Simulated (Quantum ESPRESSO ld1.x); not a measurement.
Problem. Cm1.3+, 94.7 electrons, occupied as [Rn] 5f7 7s(up 1, down 0.7) (fractional occupations, a model configuration). Calculated with ld1.x of Quantum ESPRESSO 7.5: scalar-relativistic Kohn-Sham, LDA (Slater exchange, Perdew-Zunger correlation), spin-polarised, spherical densities, point nucleus; open shells are filled with parallel spins first. Some entries of the table are withheld. Estimate them.

orbital,occ.,eigenvalue (eV),r(max) (bohr)
1s up,1,-128901,0.007493
1s down,1,-128901,0.007493
2s up,1,-24513.0,0.04514
2s down,1,-24512.9,0.04514
2p up,3,-20029.7,0.03910
2p down,3,-20029.7,0.03910
3s up,1,-6283.45,0.1282
3s down,1,-6282.65,0.1282
3p up,3,-5052.92,0.1321
3p down,3,-5052.09,0.1321
3d up,5,-4059.90,0.1082
3d down,5,-4059.22,0.1082
4s up,1,-1649.98,0.2847
4s down,1,-1649.38,0.2847
4p up,3,-1249.05,0.3067
4p down,3,-1248.49,0.3067
4d up,5,-871.799,0.3093
4d down,5,-871.192,0.3093
4f up,7,-480.550,0.2660
4f down,7,-479.704,0.2661
5s up,1,-385.238,0.5847
5s down,1,-382.642,0.5839
5p up,3,-258.520,0.6527
5p down,3,-255.278,0.6514
5d up,5,-132.418,0.7324
5d down,5,-128.637,0.7302
6s up,1,(1),1.228
6s down,1,(2),1.232
6p up,3,-37.1090,1.475
6p down,3,-34.5195,1.490
5f up,7,-18.3509,0.9195
5f down,0,-14.6902,0.9190
7s up,1,-12.8798,2.990
7s down,0.7,-12.2275,3.063

Solution. 
(1) 6s up eigenvalue (eV): -67.7466
(2) 6s down eigenvalue (eV): -64.2528

Timing: the run behind this needed 1 s on one thread (processor not recorded).
